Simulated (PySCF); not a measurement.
Here is a job for PySCF.
```python
from pyscf import gto, scf

mol = gto.Mole()
mol.atom = '''
    Si    1.84919030    0.50201633   -0.00069866
    F     1.88269953    0.40840655    1.61341216
    Si    0.07565748   -0.66432429   -0.87123287
    N    -1.38839877   -0.25680210   -0.06533823
    C    -2.60761952   -0.95367271   -0.38634022
    C    -1.63951143    1.01978814    0.55451805
    H     3.14719893   -0.05245216   -0.37192555
    H     1.89194453    1.94989420   -0.20730981
    H     0.02956567   -0.42221830   -2.33405790
    H     0.16341648   -2.12670727   -0.72854944
    H    -3.19797114   -0.41186018   -1.13524465
    H    -2.37381281   -1.93866762   -0.78066656
    H    -3.22054712   -1.06949408    0.51211710
    H    -2.25047991    0.88031587    1.45170078
    H    -0.70259199    1.48841420    0.84653911
    H    -2.17730995    1.70034981   -0.11797074
'''
mol.basis = 'def2-sv(p)'
mol.verbose = 4
mol.max_memory = 1800
mol.build()

mf = scf.RHF(mol)
mf = mf.density_fit(auxbasis='def2-universal-jkfit')
mf.kernel()
```

Question: What does this run give for the HOMO energy, nuclear repulsion energy, Mulliken (on the basis functions themselves) charges in atom order, HOMO-LUMO gap, total energy?

Answer: 
```
Quantity                                                                                                                                                                                                                     Result
------------------------------------------------------------------  ---------------------------------------------------------------------------------------------------------------------------------------------------------------
HOMO energy                                                                                                                                                                                                                -9.77 eV
nuclear repulsion energy                                                                                                                                                                                                386.9285 Eh
Mulliken (on the basis functions themselves) charges in atom order  Si1 0.64, F2 -0.50, Si3 0.47, N4 -0.78, C5 -0.12, C6 -0.14, H7 -0.08, H8 -0.08, H9 -0.10, H10 -0.08, H11 0.11, H12 0.13, H13 0.12, H14 0.13, H15 0.15, H16 0.11
HOMO-LUMO gap                                                                                                                                                                                                              12.79 eV
total energy                                                                                                                                                                                                           -812.9725 Eh
```
